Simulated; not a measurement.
Isolated molecules relaxed with PBE0-D4/def2-TZVP; ΔE leaves out vibrations. CBS: MP2 limit from def2 TZ/QZ plus the TZ coupled-cluster correction, frozen cores. This one scheme is used for every species. Functionals use def2-TZVPP. For Br outer-core shells are correlated without core-valence functions, which leaves a few kJ/mol of doubt a bond. Scalar relativity is left out up to krypton. One conformer a species, not always the lowest.

Consider the ligand exchange at a B–C bond: `CB(Br)C=S` + CH₃OH → `COB(C)Br` + `C=S`.

`CB(Br)C=S`:

Cartesian coordinates in Å:
```
C 0.560 -0.689 0.905
B 0.289 0.341 -0.219
Br 1.725 1.385 -0.970
C -1.095 0.646 -0.848
S -1.812 -0.572 -1.633
H 0.490 -0.160 1.865
H 1.559 -1.124 0.859
H -0.194 -1.478 0.917
H -1.522 1.651 -0.877
```

CH₃OH:

Cartesian coordinates in Å:
```
C 0.009 -0.152 0.322
O 0.025 0.898 -0.618
H 0.101 0.302 1.309
H 0.847 -0.847 0.187
H -0.928 -0.723 0.295
H -0.053 0.522 -1.496
```

`COB(C)Br`:

Z-matrix (Å, degrees):
```
C
O 1 1.413
H 1 1.091 2 108.5
H 1 1.091 2 108.2 3 118.1
H 1 1.091 2 111.7 3 -121.0
B 2 1.336 1 127.9 3 115.8
Br 6 1.959 2 120.7 1 0.2
C 6 1.558 2 121.0 1 -179.7
H 8 1.094 6 110.6 2 -123.1
H 8 1.091 6 111.8 2 -1.4
H 8 1.094 6 110.4 2 119.8
```

`C=S`:

Z-matrix (Å, degrees):
```
C
S 1 1.599
H 1 1.090 2 122.2
H 1 1.090 2 122.2 3 -180.0
```

```
    level  ΔE (kJ/mol)
   revPBE       -118.1
CAM-B3LYP       -137.2
```

Question: What does CCSD(T)/CBS give? (An estimate is asked.)

Answer: Computed: -128.0 kJ/mol. The listed levels differ from it by 9.9, -9.2 kJ/mol.

Largest T1 diagnostic among the species: 0.016.

The D4 term adds +3.3 kJ/mol with B3LYP and +1.8 kJ/mol with PBE0; it sums over pairs of atoms, weighted by their polarisabilities, and B3LYP, whose exchange is more repulsive, gets the larger term. Leaving LDA and LC-ωPBE aside and taking each functional with its dispersion term where it has one, the values, not all of them listed here, spread over 19.5 kJ/mol, from CAM-B3LYP-D4 to revPBE-D4. LDA lies −6.9 kJ/mol from PBE without D4. From BLYP to BHLYP (50 % exact exchange), in def2-TZVPP and without D4, ΔE moves by −7.4 kJ/mol.

CCSD(T)/CBS has its own doubt, a few kJ/mol and more with outer-core shells, so smaller differences from it don't rank the levels.

B3LYP here is the variant with VWN-RPA as its local correlation; programs differ in this.

Wall times of runs on species here (4 to 11 atoms): revPBE-D4/def2-TZVPP single point (4 runs), 0.55 to 3.7 s each; PBE-D4/def2-TZVPP single point (4 runs), 0.7 to 4.5 s each; PBE0-D4/def2-TZVPP single point (4 runs), 0.6 to 5.5 s each; B3LYP-D4/def2-TZVPP single point (4 runs), 0.85 to 9 s each; PBE0-D4/def2-TZVP relaxation (4 runs), 3.9 s to 1.8 min each; CCSD(T)/def2-TZVPP single point (4 runs), 1.8 s to 7.8 min each. They ran on 2 to 4 threads of Arm Neoverse V1 (where recorded). Some hosts were shared with other jobs. The program was a development build.
